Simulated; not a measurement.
Compare A (`OC1BC1`) with its isomer B (`BCC=O`).

Program: an electronic-structure code. Geometries: PBE0-D4/def2-TZVP. ΔE: electronic, gas phase. CCSD(T)/CBS adds triple-zeta CCSD(T) − MP2 to the extrapolated MP2 energy (def2 sets, frozen cores). Functionals use def2-TZVPP. Each species was taken in one conformer, which may not be the lowest.

A:

Z-matrix (Å, degrees):
```
C
B 1 1.525
C 1 1.539 2 59.7
O 1 1.396 2 121.4 3 -111.8
H 1 1.093 2 116.1 3 99.9
H 2 1.184 1 149.8 3 163.0
H 3 1.092 1 118.1 2 -99.5
H 3 1.084 1 117.4 2 120.0
H 4 0.962 1 108.0 2 145.8
```

B:

Z-matrix (Å, degrees):
```
C
C 1 1.493
B 1 1.556 2 114.3
H 1 1.091 2 111.7 3 -133.6
H 1 1.109 2 107.2 3 108.7
O 2 1.200 1 124.5 3 121.3
H 2 1.112 1 114.7 3 -56.9
H 3 1.194 1 120.3 2 -156.7
H 3 1.197 1 120.2 2 26.8
```

Problem. Which is lower in electronic energy at CCSD(T)/CBS, and by how much? (Estimate.)

Solution. The calculation gave: B, by 113.5 kJ/mol.

Problem. Give E(B) − E(A) in kJ/mol with PBE0-D4, CCSD/def2-TZVPP, LDA (SPW92), MP2/def2-TZVPP, HF/def2-TZVPP, CCSD(T)/def2-SVP, PBE-D4. (An estimate is asked.)

Solution. The calculation gave: PBE0-D4 -101.1, CCSD/def2-TZVPP -119.0, LDA (SPW92) -80.4, MP2/def2-TZVPP -114.6, HF/def2-TZVPP -142.1, CCSD(T)/def2-SVP -132.3, PBE-D4 -105.9. None reverses the order clearly.

Problem. Does the order hold for the free energy at 298.15 K (harmonic terms from PBE0-D4)? (An estimate is asked.)

Solution. The calculation gave: Yes: G(B) − G(A) = -120.4 kJ/mol, for one conformer each.

Largest T1 diagnostic: 0.014.

From BLYP to BHLYP (50 % exact exchange), in def2-TZVPP and without D4, E(B) − E(A) moves by +8.0 kJ/mol. At CCSD(T), def2-SVP lies −18.8 kJ/mol from the extrapolated value and def2-TZVPP −6.1 kJ/mol.

Wall times of runs on species here (9 atoms): PBE-D4/def2-TZVPP single point (2 runs), 2 to 2.6 s each; PBE0-D4/def2-TZVPP single point (2 runs), 2.2 to 2.7 s each; CCSD(T)/def2-SVP single point (2 runs), 2.4 to 2.8 s each; PBE0-D4/def2-TZVP relaxation (2 runs), 24 to 90 s each; CCSD(T)/def2-TZVPP single point (2 runs), 53 to 66 s each; PBE0-D4/def2-TZVP vibrational analysis (2 runs), 84 s to 1.7 min each. They ran on 2 threads of Arm Neoverse V1 or Arm Neoverse V2. The hosts were shared with other jobs. The program was a development build.
